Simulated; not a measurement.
Species: Lu. Configuration: [Kr] 4d10 4f14 5s2 5p5 5d1 6s2 7s1 (not the ground configuration). Method: scalar-relativistic Kohn-Sham, PBE, spin-polarised, spherical densities, finite nucleus; open shells are filled with parallel spins first (spin-orbit coupling, left out, can overturn this in heavy ions); Fermi nuclear charge, rms radius 5.37 fm; computed with a radial shooting solver on a logarithmic mesh with Libxc functionals.

Radial electron density D(r) = 4 pi r^2 rho(r):

```
   r/bohr * D(r) (the largest magnitude, 128, reaches the edge; | marks zero)
0.0008349 | *
0.0009876 |  *
 0.001168 |   *
 0.001382 |    *
 0.001635 |     *
 0.001934 |      *
 0.002269 |        *
 0.002685 |           *
 0.003176 |              *
 0.003757 |                 *
 0.004444 |                     *
 0.005257 |                         *
 0.006219 |                             *
 0.007356 |                                 *
 0.008702 |                                    *
  0.01029 |                                       *
  0.01218 |                                        *
   0.0144 |                                        *
   0.0169 |                                       *
     0.02 |                                     *
  0.02365 |                                    *
  0.02798 |                                    *
   0.0331 |                                       *
  0.03916 |                                            *
  0.04632 |                                                  *
  0.05479 |                                                      *
  0.06481 |                                                      *
  0.07667 |                                                  *
   0.0907 |                                            *
   0.1073 |                                         *
   0.1269 |                                            *
   0.1489 |                                                *
   0.1762 |                                                 *
   0.2084 |                                          *
   0.2465 |                               *
   0.2916 |                        *
    0.345 |                        *
   0.4081 |                            *
   0.4828 |                            *
   0.5711 |                       *
   0.6756 |                *
   0.7991 |          *
   0.9453 |       *
    1.118 |     *
    1.312 |   *
    1.552 |  *
    1.836 | *
    2.172 |*
     2.57 |*
     3.04 *
    3.596 *
    4.254 *
    5.032 *
    5.952 *
    7.041 *
    8.329 *
    9.775 *
    11.56 *
    13.68 *
    16.18 *
    19.14 *
    22.64 *
```

D(r) has 5 maxima, at r = 0.0132, 0.0594, 0.165, 0.446, 7.81 bohr, and minima at 0.0252, 0.108, 0.316, 5.90 bohr, inside which lie 1.91, 11.12, 29.78, 70.07 electrons.

Timing: the calculation behind this took 0.38 s of wall time on one thread (processor not recorded).
